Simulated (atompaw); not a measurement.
actinium PAW (atompaw): all-electron and pseudo phase curves

Ac (Z = 89), PAW, made with atompaw 4.2.0.5 (PBE, scalar-relativistic). Core [Xe] 4f14 5d10, reference 5f0 6s2 6p6 6d1 7s1 7p0 (charge +1). Waves: 6s (bound): rc 2.15 bohr; 7s (bound): rc 3.00 bohr; 6p (bound): rc 2.35 bohr; 7p (bound, empty): rc 2.85 bohr; 6d (bound): rc 3.00 bohr; 6d channel at -0.15 Ry: rc 3.00 bohr; 5f (bound, empty): rc 3.00 bohr; 5f channel at 0.95 Ry: rc 1.80 bohr. Local part: bessel scheme, radius 2.00 bohr. Core correction: smooth core density matched at 2.25 bohr. Augmentation charge: gaussian compensation charge, radius 2.20 bohr; PAW radius 3.00 bohr; waves and projectors: custom polynom2 7 10 vanderbiltortho.

The phase is arctan(r·u′/u) with u = r·R(r), unwrapped; energies in Ry, scanned from -5 to 5 Ry. A pole is an energy at which the radial function vanishes at the test radius. The pseudo phase is shifted by a multiple of π to meet the all-electron one at the reference energy, and phase errors are pseudo minus all-electron; the curves can meet again beyond the range given. Levels narrower than the energy grid can be missing from the lists of poles.

```tsv
channel	radius (bohr)	reference energy (Ry)	poles, all-electron	poles, pseudo	unbroken range about the reference energy with phases within 0.05 rad	phase error 1 Ry above the reference energy (rad)
s	3.01	-0.64	-3.30, 2.61	-3.30, 1.00	below -0.2	-0.167
p	3.01	-0.38	-1.54, 4.40	-1.54, 1.39	below 0.3	-0.290
d	3.01	-0.55	0.71	0.71	below 3.0	-0.000
f	3.01	-0.41	-0.17, 3.89	-0.17, 4.92	below 1.5	+0.002
```

Phases in the d channel:

```
E (Ry)  all-electron  pseudo
 -5.00         1.407   1.407
 -4.76         1.402   1.402
 -4.52         1.397   1.396
 -4.28         1.390   1.390
 -4.04         1.383   1.383
 -3.80         1.376   1.375
 -3.56         1.367   1.367
 -3.32         1.357   1.356
 -3.08         1.345   1.344
 -2.84         1.330   1.330
 -2.60         1.313   1.313
 -2.36         1.292   1.292
 -2.12         1.264   1.264
 -1.88         1.228   1.228
 -1.64         1.176   1.176
 -1.40         1.095   1.095
 -1.16         0.954   0.954
 -0.92         0.662   0.662
 -0.68        -0.006  -0.006
 -0.44        -0.803  -0.803
 -0.20        -1.191  -1.191
  0.04        -1.368  -1.368
  0.28        -1.467  -1.467
  0.52        -1.532  -1.532
  0.76        -1.579  -1.580
  1.00        -1.618  -1.619
  1.24        -1.653  -1.653
  1.48        -1.686  -1.687
  1.72        -1.720  -1.721
  1.96        -1.758  -1.760
  2.20        -1.804  -1.807
  2.44        -1.864  -1.869
  2.68        -1.948  -1.960
  2.92        -2.081  -2.111
  3.16        -2.324  -2.403
  3.40        -2.807  -3.006
  3.64        -3.515  -3.738
  3.88        -4.005  -4.145
  4.12        -4.250  -4.341
  4.36        -4.383  -4.451
  4.60        -4.465  -4.521
  4.84        -4.521  -4.571
```

The atompaw run behind this took 13 s of wall time on one thread (processor not recorded).
